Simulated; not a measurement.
Ideal-gas functions of BClH3NOSi, SMILES `O[Si]1(Cl)BN1` at 800 K and 1 bar, from a frequency run at PBE0-D4/def2-TZVP.

Molar mass 107.38 g/mol, point group C1 (symmetry number 1), electronic degeneracy 1, moments of inertia 100.812, 191.901, 259.55 u Å². Harmonic wavenumbers (cm⁻¹, unscaled): 176, 201, 259, 265, 295, 480, 602, 687, 725, 841, 871, 874, 988, 1096, 1307, 2701, 3560, 3909.

Use S(trans) = R[1.5 ln M + 2.5 ln T − 1.1517]; rotational temperatures θ = 24.2544 K / I; S(rot) = R[ln(√π/σ · √(T³/θAθBθC)) + 1.5]; for each mode x = 1.438777 ν̃/T, S = R[x/(eˣ − 1) − ln(1 − e⁻ˣ)] and H = RT x/(eˣ − 1); 1 cm⁻¹ = 0.0119627 kJ/mol; R = 8.31446 J/(mol·K).

By hand: the entropy, in J/(mol·K).

Translation 187.7. Rotation: θ = 0.2406, 0.1264, 0.0934 K, giving 125.0. Vibration, mode by mode: 17.91, 16.82, 14.74, 14.55, 13.68, 9.79, 8.05, 7.07, 6.67, 5.62, 5.38, 5.36, 4.55, 3.90, 2.89, 0.38, 0.10, 0.06, in all 137.5. Electronic 0.0. Sum 450.2 J/(mol·K).

By hand: H − E and G − E in kJ/mol, counted from the electronic energy.

Zero-point energy ½ × 19837 × 0.0119627 = 118.7; thermal vibration 56.0; translation, rotation and pV give 4 RT = 26.6. H − E = 201.3 kJ/mol, and G − E = 201.3 − 800 × 450.2/1000 = -158.9 kJ/mol.

Vibration gives 31 % of the entropy. The sum counts one conformer and one mirror image; others add a mixing term.

Wall times of runs on this molecule (8 atoms): PBE0-D4/def2-TZVP relaxation, 21 s; PBE0-D4/def2-TZVP vibrational analysis, 65 s. They ran on 2 threads of AMD EPYC 9R45. The hosts were shared, and the program was a development build.
